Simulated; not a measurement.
The plutonium ion Pu66+, 28 electrons, occupied as [Ar] 3d10.

Calculated with a radial shooting solver on a logarithmic mesh with Libxc functionals: Dirac Kohn-Sham, relativistic LDA (MacDonald-Vosko exchange, VWN5 correlation), spin-unpolarised, spherical densities, finite nucleus; Fermi nuclear charge, rms radius 5.8948 fm.

Energy parts (hartree):
part                       energy
total                 -25621.1008
kinetic                32226.9287
electron-nucleus      -61372.0157
Hartree                 3770.2526
exchange-correlation    -246.2664

Orbitals (lengths in bohr, moments of r in powers of bohr; <r^-3> diverges for s and p1/2):
\begin{tabular}{lrrrrrrr}
orbital & occ. & eigenvalue (hartree) & <1/r> & <r^-3> & <r> & <r^4> & small-component weight \\ \hline
1s1/2 & 2 & -4603.641 & 126.5 & - & 0.01330 & 1.782e-07 & 1.33e-01 \\
2s1/2 & 2 & -993.7320 & 32.25 & - & 0.05482 & 0.00002359 & 3.16e-02 \\
2p1/2 & 2 & -966.6967 & 32.21 & - & 0.04422 & 0.00001334 & 3.18e-02 \\
2p3/2 & 4 & -811.5973 & 23.36 & 38090 & 0.05459 & 0.00002583 & 2.67e-02 \\
3s1/2 & 2 & -360.1905 & 12.00 & - & 0.1401 & 0.0007668 & 1.14e-02 \\
3p1/2 & 2 & -348.1560 & 11.91 & - & 0.1311 & 0.0006383 & 1.13e-02 \\
3p3/2 & 4 & -310.3283 & 9.558 & 10120 & 0.1483 & 0.0009998 & 9.90e-03 \\
3d3/2 & 4 & -291.8864 & 9.437 & 1818 & 0.1271 & 0.0006069 & 9.72e-03 \\
3d5/2 & 6 & -284.0783 & 8.971 & 1386 & 0.1322 & 0.0006890 & 9.37e-03 \\
4s1/2 & 0 & -181.4861 & 5.917 & - & 0.2740 & 0.009977 & 5.41e-03 \\
4p1/2 & 0 & -176.2199 & 5.846 & - & 0.2678 & 0.009428 & 5.34e-03 \\
4p3/2 & 0 & -162.4898 & 5.004 & 3834 & 0.2914 & 0.01303 & 4.88e-03 \\
\end{tabular}

The highest occupied level is 3d5/2 at -7730.2 eV. Summed over all electrons, <r^2> = 0.4115 bohr^2, which gives a Langevin (diamagnetic) susceptibility term of -0.326 x 10^-6 cm^3/mol. The electron density at the nucleus is 7.038e+06 e/bohr^3.

Cost: the run behind this took 0.07 s (wall time) on one thread (processor not recorded).
